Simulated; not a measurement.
Species: Ra II. Configuration: [Rn] 7s1.

All-electron calculation, Dirac Kohn-Sham, Slater X-alpha with alpha = 0.624, spin-unpolarised, spherical densities, finite nucleus; Fermi nuclear charge, rms radius 5.7211 fm. Program: a radial shooting solver on a logarithmic mesh with Libxc functionals.

Energy parts (eV):
| part | energy |
|---|---|
| total | -680002.26 |
| kinetic | 813611.80 |
| electron-nucleus | -1739104.61 |
| Hartree | 256153.69 |
| exchange | -10663.14 |

Orbitals (lengths in bohr, moments of r in powers of bohr; <r^-3> diverges for s and p1/2; r(max) is where P^2 peaks):
orbital  occ.  eigenvalue (eV)    r(max)      <r^2>  <r^-3>
1s1/2       2        -103760.7  0.008794  0.0002970       -
2s1/2       2        -19045.43   0.05196   0.004407       -
2p1/2       2        -18354.46   0.03745   0.003061       -
2p3/2       4        -15287.12   0.04589   0.004232   30030
3s1/2       2        -4722.286    0.1464    0.02852       -
3p1/2       2        -4405.111    0.1358    0.02571       -
3p3/2       4        -3707.421    0.1527    0.03192    7297
3d3/2       4        -3189.940    0.1178    0.02409    1292
3d5/2       6        -3045.203    0.1223    0.02576    1020
4s1/2       2        -1158.094    0.3269     0.1340       -
4p1/2       2        -1016.851    0.3232     0.1344       -
4p3/2       4        -839.1096    0.3567     0.1635    1872
4d3/2       4        -609.9370    0.3455     0.1654   307.3
4d5/2       6        -576.9460    0.3553     0.1749   236.2
4f5/2       6        -276.7926    0.3060     0.1758   56.03
4f7/2       8        -268.6091    0.3104     0.1809   52.72
5s1/2       2        -243.3978    0.6904     0.6019       -
5p1/2       2        -190.7150    0.7145     0.6650       -
5p3/2       4        -151.5367    0.7881     0.8150   409.8
5d3/2       4         -75.0097    0.8706      1.103   52.48
5d5/2       6         -69.4837    0.8964      1.175   39.67
6s1/2       2         -38.4960     1.523      3.174       -
6p1/2       2         -24.6105     1.692      4.179       -
6p3/2       4         -19.0016     1.907      5.411   56.32
7s1/2       1          -6.8774     3.905      21.85       -

The highest occupied level is 7s1/2 at -6.877 eV. Summed over all electrons, <r^2> = 81.37 bohr^2, which gives a Langevin (diamagnetic) susceptibility term of -64.4 x 10^-6 cm^3/mol. For comparison, the ionisation energy in NIST's Atomic Spectra Database is 10.147 eV (measured). In exact Kohn-Sham theory the highest level is minus the ionisation energy, but local and semilocal functionals leave it too shallow, through self-interaction and a potential that decays too fast; potentials with the right tail come closer.

Beside tabulated values, note that spin-unpolarised runs miss the spin-polarisation part of the exchange energy of open shells.

The run behind this took 0.13 s (wall time) on one thread (processor not recorded).
